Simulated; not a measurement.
Reaction (isomerisation): `C[C@H]1CC[C@@H](O)CC1` → `C[C@H]1CC[C@H](O)CC1`

Gas-phase electronic energies from the program, PBE0-D4/def2-TZVP geometries. CCSD(T)/CBS is the MP2 limit (def2-TZVPP, def2-QZVPP) plus CCSD(T) − MP2 in def2-TZVPP, frozen cores. Each species was taken in one conformer, which may not be the lowest.

`C[C@H]1CC[C@@H](O)CC1`:

```xyz
22

C     1.334   -1.353    1.616
C     0.770   -0.737    0.348
C    -0.711   -1.060    0.177
C    -1.293   -0.434   -1.084
C    -1.070    1.073   -1.127
O    -1.878    1.749   -0.176
C     0.407    1.404   -0.948
C     0.983    0.772    0.312
H     2.402   -1.142    1.720
H     0.829   -0.950    2.499
H     1.203   -2.438    1.625
H     1.303   -1.167   -0.513
H    -1.257   -0.704    1.062
H    -0.859   -2.144    0.160
H    -2.364   -0.638   -1.160
H    -0.815   -0.883   -1.963
H    -1.410    1.458   -2.093
H    -1.626    1.451    0.702
H     0.955    1.032   -1.822
H     0.529    2.490   -0.930
H     2.050    1.002    0.392
H     0.520    1.218    1.204
```

`C[C@H]1CC[C@H](O)CC1`:

Z-matrix (Å, degrees):
```
C
C 1 1.518
H 1 1.093 2 111.4
H 1 1.095 2 110.7 3 119.7
H 1 1.093 2 111.4 3 -120.5
C 2 1.525 1 111.6 3 -58.0
C 2 1.525 1 111.6 3 178.5
H 2 1.100 1 108.3 3 60.3
C 6 1.522 2 112.2 1 -178.8
H 6 1.098 2 108.7 1 -57.8
H 6 1.095 2 110.0 1 58.1
C 7 1.522 2 112.2 1 178.8
H 7 1.095 2 110.0 1 -58.1
H 7 1.098 2 108.7 1 57.8
C 9 1.519 6 111.6 2 55.6
H 9 1.099 6 109.4 2 -64.4
H 9 1.093 6 111.1 2 177.9
H 12 1.093 7 111.1 2 -177.9
H 12 1.099 7 109.4 2 64.4
O 15 1.415 9 112.1 6 179.0
H 15 1.097 9 108.6 6 64.0
H 20 0.962 15 107.9 9 62.6
```

```tsv
species	CCSD(T)/CBS(def2) energy (Eh)
`C[C@H]1CC[C@@H](O)CC1`	-349.99452
`C[C@H]1CC[C@H](O)CC1`	-349.99571
```

(1) Work out ΔE.

Largest T1 diagnostic among the species: 0.010.

## Answers

(1) ΔE = (-349.99571) − (-349.99452) = -0.00119 Eh = -3.1 kJ/mol.

In def2-TZVPP, CCSD(T) changes the Hartree–Fock value by +4.0 kJ/mol (the triples alone add +0.6 kJ/mol) and MP2 changes it by +4.0 kJ/mol. Leaving LDA and LC-ωPBE aside and taking each functional with its dispersion term where it has one, the values, not all of them listed here, spread over 2.6 kJ/mol, from B2PLYP to revPBE-D4.

Wall times of runs on species here (22 atoms): PBE0-D4/def2-TZVPP single point (2 runs), 2.1 to 2.4 s each; revPBE-D4/def2-TZVPP single point (2 runs), 2.2 to 2.4 s each; LC-wPBE/def2-TZVPP single point (2 runs), 2.4 to 3.5 s each; PBE0-D4/def2-TZVP relaxation (2 runs), 10 to 11 s each; MP2/def2-QZVPP single point (2 runs), 13 s each; CCSD(T)/def2-TZVPP single point (2 runs), 25 s each. They ran on one NVIDIA H100 GPU, with 2 threads of AMD EPYC 7R13. The hosts and some GPUs were shared, and the program was a development build.
